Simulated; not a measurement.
Two structures of C$_{5}$H$_{11}$B, singlet, reached by relaxing down either side of one saddle point (PBE0-D4/def2-TZVP). Energies are electronic, without zero-point energy. Computed with an electronic-structure code (basis: def2-TZVPP and def2-QZVPP); correlated methods freeze the cores. Extrapolation: Hartree–Fock as exp(−7.88 √X), correlation as X^−2.97. First:

B1  (-0.102, -0.604, -0.249)
C2  (1.050, -1.213, 0.634)
C3  (0.215, -0.149, -1.719)
C4  (-1.583, -0.665, 0.272)
C5  (-0.099, 2.510, 0.561)
C6  (0.793, 2.148, 1.273)
H7  (2.041, -0.811, 0.409)
H8  (0.867, -1.148, 1.709)
H9  (1.098, -2.287, 0.399)
H10  (0.285, -1.062, -2.330)
H11  (-0.556, 0.473, -2.178)
H12  (1.183, 0.348, -1.816)
H13  (-1.933, -1.698, 0.126)
H14  (-2.282, -0.022, -0.268)
H15  (-1.671, -0.471, 1.344)
H16  (-0.892, 2.829, -0.073)
H17  (1.586, 1.822, 1.904)
(Å)

Second:

```csv
atom,x (Å),y (Å),z (Å)
B1,-0.4724,0.1393,-0.7414
C2,1.2314,-0.4200,1.9826
C3,-0.7090,0.3799,-2.2759
C4,-1.3971,-0.8978,-0.0042
C5,0.6263,0.9916,-0.0486
C6,1.3218,0.7541,1.0728
H7,2.2172,-0.8828,2.0961
H8,0.9291,-0.1004,2.9862
H9,0.5339,-1.1781,1.6354
H10,-1.1084,-0.4919,-2.8010
H11,-1.4864,1.1563,-2.3516
H12,0.1607,0.7629,-2.8153
H13,-0.9234,-1.8877,-0.0801
H14,-2.3677,-1.0001,-0.4986
H15,-1.5597,-0.7044,1.0575
H16,0.9229,1.8986,-0.5794
H17,2.0812,1.4805,1.3655
```

Which bonds change from the first to the second?

C₃H₉B ([CH3][B]([CH3])[CH3]) + C₂H₂ (C#C) → C₅H₁₁B ([CH3][CH][CH][B]([CH3])[CH3]); bonds formed: B1–C5, C2–C6; bonds broken: B1–C2.

Give the saddle point's structure and its height above each. (An estimate is asked for; the value comes from the calculation.)

Computed: 25.12 kcal/mol above the first and 62.13 kcal/mol above the second (CCSD(T) at an estimated basis limit (MP2 extrapolated from triple and quadruple zeta, plus CCSD(T) − MP2 in triple zeta)).
```
17
angstrom
B -0.1946 0.1209 -0.1444
C 1.0543 -0.7731 0.7517
C 0.2388 -0.0207 -1.6855
C -1.5799 -0.5428 0.3284
C -0.1512 1.7108 0.3069
C 0.7645 1.2304 1.0093
H 2.1038 -0.5921 0.5180
H 0.9253 -0.9304 1.8229
H 0.7674 -1.7023 0.2517
H 0.2542 -1.0739 -1.9906
H -0.4715 0.4915 -2.3427
H 1.2302 0.3934 -1.8954
H -1.6084 -1.6087 0.0727
H -2.4326 -0.0718 -0.1715
H -1.7520 -0.4620 1.4064
H -0.7069 2.5865 0.0321
H 1.5586 1.2443 1.7300
```

No T1 diagnostic of these runs exceeds 0.014. The start structure is not quite a true minimum (one mode of 61i cm⁻¹).

Labels in which every atom is bracketed show which atoms are joined, not bond orders.

For scale, one of the runs: CCSD(T)/def2-TZVPP, 340 basis functions, launched by `dft run in.yaml --threads 4 --pin off --events-out ev --progress --plain --max-ram 46080MiB --backend cuda --devices 0, --max-vram 37GiB`. Hardware: 4 CPU threads of an AMD EPYC 7R13 and a share of one NVIDIA H100, shared host. Wall time 5.5 s; peak host memory 0.85 GiB.
